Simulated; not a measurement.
Consider the formal exchange of groups at a C–O bond: `C=C(O)[SiH3]` + `C=S` → `C=C([SiH3])C=S` + H₂O.

Calculated with an electronic-structure code (gas phase, PBE0-D4/def2-TZVP geometries, no zero-point term in ΔE). CBS: MP2 limit from def2 TZ/QZ plus the TZ coupled-cluster correction, frozen cores. This one scheme is used for every species. Functionals use def2-TZVPP. B3LYP here is the variant with VWN-RPA as its local correlation; programs differ in this. One conformer a species, not always the lowest.

`C=C(O)[SiH3]`:

Cartesian coordinates in Å:
```
C 1.500 0.128 0.580
C 0.321 -0.400 0.257
O 0.075 -1.711 0.562
Si -0.996 0.619 -0.603
H 2.265 -0.459 1.078
H 1.717 1.162 0.349
H -0.806 -1.964 0.277
H -1.354 -0.015 -1.902
H -0.490 1.994 -0.822
H -2.232 0.647 0.226
```

`C=S`:

```xyz
4

C    -0.097   -0.030   -0.041
S     1.322    0.407    0.553
H    -1.008   -0.011    0.558
H    -0.217   -0.367   -1.071
```

`C=C([SiH3])C=S`:

Cartesian coordinates in Å:
```
C -1.480 0.334 0.371
C -0.213 -0.072 0.216
Si 0.812 0.516 -1.241
C 0.425 -0.942 1.204
S -0.306 -1.996 2.189
H -1.964 0.982 -0.351
H -2.056 0.031 1.241
H 2.010 1.247 -0.748
H -0.022 1.411 -2.081
H 1.279 -0.643 -2.047
H 1.515 -0.867 1.247
```

H₂O:

```xyz
3

O     0.164   -0.017    0.352
H     0.025   -0.741   -0.261
H    -0.189    0.757   -0.091
```

```
       level  ΔE (kcal/mol)
      PBE-D4          -15.3
    B3LYP-D4          -15.5
     ωB97X-V          -13.8
HF/CBS(def2)          -12.7
```

Q: What does CCSD(T)/CBS give? (Best estimate.)

A: Computed: -17.2 kcal/mol. The listed levels differ from it by 1.9, 1.7, 3.4, 4.5 kcal/mol.

Largest T1 diagnostic among the species: 0.016.

The D4 term adds −2.4 kcal/mol with B3LYP and −1.3 kcal/mol with PBE0; it sums over pairs of atoms, weighted by their polarisabilities, and B3LYP, whose exchange is more repulsive, gets the larger term. From PBE to PBE0 (25 % exact exchange), in def2-TZVPP and without D4, ΔE moves by −0.8 kcal/mol.

CCSD(T)/CBS has its own doubt, a few kJ/mol and more with outer-core shells, so smaller differences from it don't rank the levels.

Wall-clock times of runs on species here (3 to 11 atoms): PBE-D4/def2-TZVPP single point (4 runs), 0.25 to 3.2 s each on 2 to 4 threads; PBE0-D4/def2-TZVPP single point (4 runs), 0.2 to 3.9 s each on 2 to 4 threads; B3LYP-D4/def2-TZVPP single point (4 runs), 0.25 to 6 s each on 2 to 4 threads; PBE0-D4/def2-TZVP vibrational analysis (3 runs), 0.8 s to 2.1 min each on 2 threads; PBE0-D4/def2-TZVP relaxation (4 runs), 0.8 to 81 s each on 2 to 4 threads; CCSD(T)/def2-TZVPP single point (4 runs), 0.3 s to 2.7 min each on 2 to 4 threads. They ran on Arm Neoverse V1 or Arm Neoverse V2 (where recorded). Some hosts were shared, and the program was a development build.
